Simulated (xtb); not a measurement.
xtb input:

```bash
xtb mol.xyz --gfn 2 --sp --chrg 2 --uhf 1
```
mol.xyz:
```
2

Sn    -0.00000000    -0.00000000    -0.57849087
Cl     0.00000000     0.00000000     1.70144373
```

Q: Which total energy does the run end on?

A: -5.44939 Eh (GFN2-xTB).
